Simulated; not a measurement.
The numbers below are computed, except where a source is named.
Rg, 111 electrons, occupied as [Rn] 5f14 6d9.5 7s1.5 (fractional occupations, a model configuration).

Code: a radial shooting solver on a logarithmic mesh with Libxc functionals. Model: Dirac Kohn-Sham, LDA (Slater exchange, Perdew-Wang correlation), spin-unpolarised, spherical densities, point nucleus; open shells fill j = l - 1/2 first.

Energy parts (hartree):
| part | energy |
|---|---|
| total | -46323.6549 |
| kinetic | 66967.4749 |
| electron-nucleus | -129177.2542 |
| Hartree | 16556.2041 |
| exchange-correlation | -670.0796 |

Orbitals (lengths in bohr, moments of r in powers of bohr; <r^-3> diverges for s and p1/2):
1s1/2: occ. 2; eigenvalue (hartree) -6909.745; <r^2> 0.0001434; <r^4> 6.465e-08
2s1/2: occ. 2; eigenvalue (hartree) -1397.836; <r^2> 0.002045; <r^4> 7.818e-06
2p1/2: occ. 2; eigenvalue (hartree) -1353.419; <r^2> 0.001333; <r^4> 4.157e-06
2p3/2: occ. 4; eigenvalue (hartree) -973.2610; <r^2> 0.002486; <r^-3> 71490; <r^4> 0.00001223
3s1/2: occ. 2; eigenvalue (hartree) -372.9540; <r^2> 0.01355; <r^4> 0.0002830
3p1/2: occ. 2; eigenvalue (hartree) -353.3213; <r^2> 0.01191; <r^4> 0.0002313
3p3/2: occ. 4; eigenvalue (hartree) -261.5599; <r^2> 0.01791; <r^-3> 19340; <r^4> 0.0005035
3d3/2: occ. 4; eigenvalue (hartree) -233.9303; <r^2> 0.01312; <r^-3> 3504; <r^4> 0.0003033
3d5/2: occ. 6; eigenvalue (hartree) -218.1618; <r^2> 0.01463; <r^-3> 2350; <r^4> 0.0003692
4s1/2: occ. 2; eigenvalue (hartree) -105.6601; <r^2> 0.06110; <r^4> 0.005346
4p1/2: occ. 2; eigenvalue (hartree) -96.47935; <r^2> 0.05962; <r^4> 0.005211
4p3/2: occ. 4; eigenvalue (hartree) -70.43596; <r^2> 0.08398; <r^-3> 5638; <r^4> 0.01019
4d3/2: occ. 4; eigenvalue (hartree) -57.05567; <r^2> 0.07982; <r^-3> 998.3; <r^4> 0.009679
4d5/2: occ. 6; eigenvalue (hartree) -52.83685; <r^2> 0.08674; <r^-3> 645.2; <r^4> 0.01137
4f5/2: occ. 6; eigenvalue (hartree) -35.24973; <r^2> 0.07453; <r^-3> 175.1; <r^4> 0.009384
4f7/2: occ. 8; eigenvalue (hartree) -34.01348; <r^2> 0.07758; <r^-3> 158.8; <r^4> 0.01011
5s1/2: occ. 2; eigenvalue (hartree) -26.98363; <r^2> 0.2371; <r^4> 0.07810
5p1/2: occ. 2; eigenvalue (hartree) -22.98378; <r^2> 0.2477; <r^4> 0.08648
5p3/2: occ. 4; eigenvalue (hartree) -15.55720; <r^2> 0.3464; <r^-3> 1598; <r^4> 0.1691
5d3/2: occ. 4; eigenvalue (hartree) -9.99681; <r^2> 0.3933; <r^-3> 254.4; <r^4> 0.2269
5d5/2: occ. 6; eigenvalue (hartree) -8.94840; <r^2> 0.4287; <r^-3> 160.7; <r^4> 0.2699
5f5/2: occ. 6; eigenvalue (hartree) -2.43345; <r^2> 0.6109; <r^-3> 31.47; <r^4> 0.6334
5f7/2: occ. 8; eigenvalue (hartree) -2.21917; <r^2> 0.6420; <r^-3> 27.96; <r^4> 0.7039
6s1/2: occ. 2; eigenvalue (hartree) -4.68239; <r^2> 1.005; <r^4> 1.419
6p1/2: occ. 2; eigenvalue (hartree) -3.28871; <r^2> 1.166; <r^4> 1.960
6p3/2: occ. 4; eigenvalue (hartree) -1.79950; <r^2> 1.796; <r^-3> 296.5; <r^4> 4.766
6d3/2: occ. 4; eigenvalue (hartree) -0.32468; <r^2> 3.587; <r^-3> 26.59; <r^4> 23.72
6d5/2: occ. 5.5; eigenvalue (hartree) -0.22207; <r^2> 4.401; <r^-3> 14.87; <r^4> 37.76
7s1/2: occ. 1.5; eigenvalue (hartree) -0.33251; <r^2> 7.312; <r^4> 85.24

The highest occupied level is 6d5/2 at -6.043 eV. The density falls to 0.001 e/bohr^3 at r = 4.37 bohr. Summed over all electrons, <r^2> = 79.11 bohr^2, which gives a Langevin (diamagnetic) susceptibility term of -62.7 x 10^-6 cm^3/mol.

Timing: the calculation behind this took 0.31 s (wall time) on one thread (processor not recorded).
